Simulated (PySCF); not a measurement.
Homolysis of single bonds, series cyclopropyl-X. All species are isolated molecules in the gas phase. One relaxed conformer stands for each flexible species; it need not be the lowest. Strings in code marks are SMILES. All members: neutral, multiplicity 1. Level: TPSSh-D3(BJ)/def2-TZVP (PySCF), beside PBE-D3(BJ)/def2-TZVP // TPSSh-D3(BJ)/def2-TZVP (PySCF) at the same geometries.  Orbital energies are measured against the vacuum level.

```csv
species,"HOMO, PBE (eV)","HOMO, TPSSh-D3(BJ) (eV)"
`FC1CC1`,-6.74,-7.39
`ClC1CC1`,-6.45,-7.04
`BrC1CC1`,-6.28,-6.85
`[SeH]C1CC1` (H–Se–C–C torsion 141°),-5.36,-5.90
`NC1CC1` (H–N–C–C torsion 24°),-5.15,withheld
`CSC1CC1` (C–S–C–C torsion 144°),-5.05,-5.63
```

**Question.** Fit y = a + b·x, y being the HOMO at the first level, to the 5 complete rows by least squares, with x = the PBE value in eV. Give a, b and the rms residual, and predict the withheld value.

**Answer.** Means of the 5 rows: x̄ = -5.976, ȳ = -6.562 eV. Σ(x − x̄)² = 2.1377 and Σ(x − x̄)(y − ȳ) = 2.2175, so b = 1.037 and a = ȳ − b·x̄ = -0.365 eV. The rms residual is 0.027 eV. At x = -5.15 the line gives -5.71 eV. The run for `NC1CC1` (H–N–C–C torsion 24°) gave -5.77 eV, so the line is off by 0.06 eV, more than twice the rms residual.

Codes: PySCF.
